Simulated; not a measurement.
Initial-state core-level shifts of neutral lawrencium when its valence configuration changes from [Rn] 5f14 7s2 7p1. Method: scalar-relativistic Kohn-Sham, PBE, spin-polarised, spherical densities, point nucleus; open shells are filled with parallel spins first (spin-orbit coupling, left out, can overturn this in heavy ions); computed with a radial shooting solver on a logarithmic mesh with Libxc functionals. Shifts are changes of the shell-averaged eigenvalues in eV (positive: less bound).

| valence | 2p | 4s | 5d | 6s |
|---|---|---|---|---|
| 5f13 6d1 7s2 7p1 | -6.468 | -6.793 | -6.220 | -4.331 |
| 5f14 7s1 7p2 | -1.608 | -1.606 | -1.614 | -1.636 |
| 5f13 6d2 7s2 | -3.526 | -3.871 | -3.270 | -1.331 |
| 5f14 6d1 7s1 7p1 | +0.994 | +0.977 | +1.009 | +1.068 |
| 5f14 6d1 7p2 | -0.742 | -0.758 | -0.729 | -0.692 |
| 5f14 7p3 | -3.349 | -3.341 | -3.355 | -3.399 |
| 5f13 7s2 7p2 | -9.569 | -9.860 | -9.318 | -7.469 |
| 5f13 6d2 7p2 | -6.812 | -7.165 | -6.563 | -4.636 |
| 5f14 6d2 7s1 | +3.201 | +3.175 | +3.239 | +3.368 |

Run times: 10 timed runs behind this took 0.39 to 0.44 s of wall time each (median 0.41 s), on one thread (processor not recorded).
